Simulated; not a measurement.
Results of a calculation; reference values are marked as such.
Ionisation ladder of iron, from Fe XXIII to Fe XXVI. Each ion is in the ground configuration listed by NIST, and IE = E(next ion) - E(this ion), with E = 0 for the bare nucleus. Level of theory: Dirac Kohn-Sham, PBE, spin-unpolarised, spherical densities, point nucleus (a radial shooting solver on a logarithmic mesh with Libxc functionals).

species   configuration  E (hartree)  IE, Delta-SCF (eV)  -e(HOMO) (eV)   HOMO  IE, NIST (eV)       kind  error (eV)
Fe XXIII       [He] 2s2   -812.46168              1954.3         1908.9  2s1/2           1950  semi-emp.        +3.9
Fe XXIV        [He] 2s1   -740.64303              2042.7         1999.2  2s1/2         2045.8     theory        -3.1
Fe XXV             [He]   -665.57645              8870.6         8673.7  1s1/2         8828.2     theory       +42.5
Fe XXVI             1s1   -339.58634              9240.6         9065.2  1s1/2         9277.7     theory       -37.1

Reference values: NIST Atomic Spectra Database (exp. = measured, semi-emp. = semi-empirical, theory = theoretical value adopted there). Errors are taken from the NIST values before rounding. The ionisation energy per charge of the ion left behind rises most, in proportion, at Fe XXV ([He]), from 85.111 to 354.83 eV. Spin polarisation and multiplet splitting are left out, so open shells lie too high by an amount that depends on their filling.

Beside tabulated values, note that spin-unpolarised runs miss the spin-polarisation part of the exchange energy of open shells.

Timing: 4 timed runs behind this took 0.01 to 0.03 s of wall time each, on one thread (processor not recorded).
